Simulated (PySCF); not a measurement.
A PySCF script (with the pyscf-properties extension) for the NMR shieldings of (OMe)1Al(OSiH2)2O, on a PBE0-D3(BJ)/def2-SVP geometry:

```python
import basis_set_exchange as bse
import numpy as np
from pyscf import gto, dft
from pyscf.prop import nmr

atoms = """
Al    0.059278    0.443712    0.241784
O     0.243661    1.906056    0.977199
C     0.414754    3.154302    1.531093
O     0.555573    0.095210   -1.355052
Si    0.403197   -1.327943   -2.187740
O    -0.333715   -2.437951   -1.189136
Si   -0.904059   -2.420787    0.375043
O    -0.661302   -0.906982    1.000235
H     1.349321    3.203800    2.116997
H    -0.417407    3.404842    2.212364
H     0.465440    3.937044    0.753870
H     1.747778   -1.839453   -2.568507
H    -0.448846   -1.123913   -3.390647
H    -0.148528   -3.426758    1.170314
H    -2.357915   -2.737288    0.356202
"""
names = {"Al": "pcSseg-2", "O": "pcSseg-1", "C": "pcSseg-1", "Si": "pcSseg-1", "H": "pcSseg-1"}
basis = {el: gto.basis.parse(bse.get_basis(n, elements=[el], fmt="nwchem")) for el, n in names.items()}
mol = gto.M(atom=atoms, basis=basis, charge=0, verbose=0)
mf = dft.RKS(mol, xc="B3LYP")
mf.grids.level = 2
mf.grids.alignment = dft.numint.BLKSIZE   # the property module wants whole blocks of grid points
mf.conv_tol = 1e-9
mf.kernel()

calc = nmr.RKS(mf)   # GIAO
C = mf.mo_coeff
Co = C[:, mf.mo_occ > 0]
resp = mf.gen_response(singlet=True, hermi=2)
def vind(x):   # induced exchange potential for any number of trial vectors
    d = np.einsum("pi,xij,qj->xpq", C, 2 * x.reshape(-1, C.shape[1], Co.shape[1]), Co, optimize=True)
    return np.einsum("xpq,pi,qj->xij", resp(d - d.transpose(0, 2, 1)), C, Co, optimize=True).ravel()
mo1, _ = nmr.rhf.solve_mo1(calc, with_cphf=vind)
sigma = calc.kernel(mo1)
for i, s in enumerate(sigma):   # ppm
    w = np.linalg.eigvalsh((s + s.T) / 2)
    print("%2d %-2s iso %8.1f  s11 %8.1f  s22 %8.1f  s33 %8.1f" % (i, mol.atom_pure_symbol(i), w.mean(), *w))
```

Q: What does it print?

A: 
```
 0 Al iso    492.5  s11    430.5  s22    499.0  s33    547.9
 1 O  iso    343.5  s11    331.2  s22    346.8  s33    352.6
 2 C  iso    124.6  s11     97.2  s22     97.6  s33    179.0
 3 O  iso    250.3  s11    188.0  s22    234.7  s33    328.4
 4 Si iso    374.1  s11    355.3  s22    374.0  s33    393.1
 5 O  iso    231.9  s11    154.5  s22    211.0  s33    330.1
 6 Si iso    374.1  s11    355.4  s22    373.9  s33    393.0
 7 O  iso    250.6  s11    188.1  s22    234.9  s33    328.9
 8 H  iso     27.3  s11     22.9  s22     24.9  s33     34.1
 9 H  iso     27.3  s11     22.8  s22     24.9  s33     34.0
10 H  iso     27.2  s11     22.8  s22     24.9  s33     34.0
11 H  iso     26.3  s11     23.2  s22     23.8  s33     32.1
12 H  iso     26.3  s11     23.2  s22     23.8  s33     32.1
13 H  iso     26.3  s11     23.2  s22     23.8  s33     32.1
14 H  iso     26.4  s11     23.2  s22     23.8  s33     32.1
```

These numbers come from an equivalent density-fitted implementation of the same equations, which agrees with the script to about 0.01 ppm for H and up to a few tenths of a ppm for heavy atoms, so last digits may differ.

Size and cost of the density-fitted run: 211 basis functions, 64 s wall time on 1 thread of an Intel Xeon, shared host; peak memory 1.2 GiB.
